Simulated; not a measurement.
A set of 12 reactions (group exchange), with CCSD(T)/CBS values in kJ/mol:

```json
{"reaction": "`[NH2][Zr]([NH2])([NH2])[I]` + `FCC(F)I` → `[NH2][Zr]([NH2])([NH2])[F]` + `FC(I)CI`", "ΔE": "-54.2"}
{"reaction": "`C=C[SiH2][SiH3]` + `C[O][AlH][NH2]` → `[NH2][AlH][O][SiH2][SiH3]` + `C=CC`", "ΔE": "-179.0"}
{"reaction": "`[NH2][Ti]([OH])([OH])[OH]` + `CI` → `[OH][Ti]([OH])([OH])[I]` + CH₃NH₂", "ΔE": "-46.0"}
{"reaction": "`OBOCO` + SiH₄ → `OCOB[SiH3]` + H₂O", "ΔE": "154.4"}
{"reaction": "`[GeH3][CH]=[Se]` + `FCC(F)Cl` → `FC[CH](F)[GeH3]` + `ClC=[Se]`", "ΔE": "10.6"}
{"reaction": "`C=C(C)[TeH]` + `CC(F)F` → `CC(F)[TeH]` + `C=C(C)F`", "ΔE": "38.2"}
{"reaction": "`CSC[CH2][AlH2]` + `CCCO` → `C[CH]([AlH2])CO` + `CCSC`", "ΔE": "52.6"}
{"reaction": "`O[B](Cl)[GaH2]` + `C/C=N/C` → `C/N=[C](\\C)[GaH2]` + `OBCl`", "ΔE": "15.8"}
{"reaction": "`[CH3][Ga]([CH3])[SeH]` + `C=CCN` → `C=CC(N)[SeH]` + `[CH3][GaH][CH3]`", "ΔE": "154.7"}
{"reaction": "`[InH2][BH][TeH]` + CH₃NH₂ → `NCB[TeH]` + `[InH3]`", "ΔE": "16.1"}
{"reaction": "`[InH2][BH][TeH]` + `C[Se][GeH3]` → `C[Se][GeH2][BH][InH2]` + H₂Te", "ΔE": "53.3"}
{"reaction": "`C=C=CC` + GeH₄ → `C=C=[CH][GeH3]` + CH₄", "ΔE": "-40.8"}
```

Program: an electronic-structure code. Geometries: PBE0-D4/def2-TZVP. ΔE: electronic, gas phase. CCSD(T)/CBS adds triple-zeta CCSD(T) − MP2 to the extrapolated MP2 energy (def2 sets, frozen cores). This one scheme is used for every species. Double bonds are as drawn, so ΔE can hold a change between cis and trans. DFT in def2-TZVPP. B3LYP here is the variant with VWN-RPA as its local correlation; programs differ in this. def2 core potentials past Kr. For Ga, Ge, I, In, Se, Te, Ti, Zr outer-core shells are correlated without core-valence functions, which leaves a few kJ/mol of doubt a bond. Scalar relativity is left out up to krypton. Each species was taken in one conformer, which may not be the lowest. Close contacts that the SMILES don't draw, and that count in the energies: Al···S 2.49 Å in `CSC[CH2][AlH2]`.

(1) Give the mean, mean absolute and largest difference (level minus CCSD(T)/CBS, kJ/mol) for: PBE-D4, r2SCAN-D4, ωB97M-V, B2PLYP, PBE, B3LYP, HF/def2-TZVPP, MP2/def2-TZVPP, SCS-MP2/def2-TZVPP, CCSD/def2-TZVPP, CCSD(T)/def2-TZVPP, MP2/def2-QZVPP, SCS-MP2/def2-QZVPP, MP2/CBS(def2). (Best estimate.)

The largest T1 diagnostic in the set is 0.024, for `[NH2][Ti]([OH])([OH])[OH]` (customary mark 0.02).

CCSD(T)/CBS is a level of theory with its own doubt, and the functionals carry their triple-zeta basis error, so these figures describe this set and don't rank the functionals.

Results:

(1) The program gave:
```
             level  mean  mean absolute  largest
            PBE-D4  -1.1            7.2    -14.8
         r2SCAN-D4  -0.1            5.6    -10.6
           ωB97M-V   0.0            4.4    -13.7
            B2PLYP   1.4            5.5     16.5
               PBE   0.8            7.4     16.6
             B3LYP   2.1            7.7     19.7
     HF/def2-TZVPP   7.5           14.5     31.9
    MP2/def2-TZVPP   0.2            5.3    -12.7
SCS-MP2/def2-TZVPP   1.2            4.8     12.5
   CCSD/def2-TZVPP   2.3            3.4      8.4
CCSD(T)/def2-TZVPP   1.4            2.9      7.0
    MP2/def2-QZVPP  -0.7            4.4    -10.3
SCS-MP2/def2-QZVPP   0.4            3.8     10.0
     MP2/CBS(def2)  -1.3            4.1     -8.8
```

Wall times of runs on species here (3 to 14 atoms): PBE-D4/def2-TZVPP single point (46 runs), 0.25 to 12 s each on 2 to 4 threads, plus one NVIDIA H100 GPU for 3 of the runs; r2SCAN-D4/def2-TZVPP single point (46 runs), 0.45 to 13 s each on 2 to 4 threads, plus one NVIDIA H100 GPU for 3 of the runs; wB97M-V/def2-TZVPP single point (46 runs), 0.55 to 32 s each on 2 to 4 threads, plus one NVIDIA H100 GPU for 3 of the runs; MP2/def2-QZVPP single point (36 runs), 4.9 to 37 s each on 2 to 4 threads, plus one NVIDIA H100 GPU for 3 of the runs; CCSD(T)/def2-QZVPP single point (10 runs), 1.4 s to 4.8 min each on 2 to 4 threads, plus one NVIDIA H100 GPU for 2 of the runs; PBE0-D4/def2-TZVP vibrational analysis (35 runs), 0.8 s to 3.7 min each on 2 to 4 threads, plus one NVIDIA H100 GPU for 3 of the runs. They ran on various AMD EPYC, Arm Neoverse and Intel Xeon processors (where recorded). Some hosts and some GPUs were shared, so the times are rough. The program was a development build.
